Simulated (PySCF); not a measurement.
GeHCl3

The system: GeHCl3, a small molecule; neutral, singlet. The structure was relaxed in the gas phase by PBE0-D3(BJ)/def2-SVP. No frequency run checks that it is a minimum.

SMILES: [Cl][GeH]([Cl])[Cl]

```
atom   x (Å)   y (Å)   z (Å)
 Ge1   0.043  -0.027   0.122
 Cl2  -0.681   1.841  -0.618
 Cl3   2.020  -0.325  -0.629
 Cl4  -1.210  -1.581  -0.637
  H5   0.042  -0.035   1.648
```

Shieldings: GIAO PBE0/pcSseg-2. Shifts are against computed references at the same level: H TMS (σ 31.24 ppm). Core levels by delta-SCF with SCAN, pcX-2 on the ionised atom and pcseg-1 elsewhere, spin-free X2C (2p3/2 is the spin-free 2p value less a third of a first-order spin-orbit splitting); from the vacuum level, for chosen atoms.

Question: Give the NMR and core-level values of the distinct atoms.

Answer: 
```csv
atoms,bonded to,σ (ppm),δ (ppm),core level (eV)
Ge1,3 Cl + 1 H,1244.4,-,-
Cl2 Cl3 Cl4,1 Ge,795.3,-,2p3/2 206.40
H5,1 Ge,24.29,6.95,-
```

Values are those of this one static structure; atoms that internal rotation interchanges would show their mean in an NMR spectrum.

Question: By CAM-B3LYP/def2-SVPD (TDDFT singlets, Tamm-Dancoff triplets, ionisation by delta-SCF), where does absorption start, and what does vertical ionisation take?

Answer: The first singlet with intensity lies at 6.84 eV (f 0.025); what lies below it is dark. The lowest singlet lies at 6.52 eV (f 0.000), the strongest of the first 6 at 6.87 eV (f 0.051), the lowest triplet at 6.07 eV; vertical ionisation takes 11.83 eV.

Shieldings and excitations lack spin-orbit coupling, which matters at and next to atoms heavier than Zn.

Cost: 3 timed runs behind this (inputs of 5 atoms) needed 6.6 to 90 s of wall time each, on one thread of Arm Neoverse N1. Of these: PBE0/pcSseg-2 NMR shielding, 31 s; TDDFT CAM-B3LYP/def2-SVPD, 90 s. The times give a sense of scale, and aren't a controlled comparison. The hosts were shared, so the times are rough.
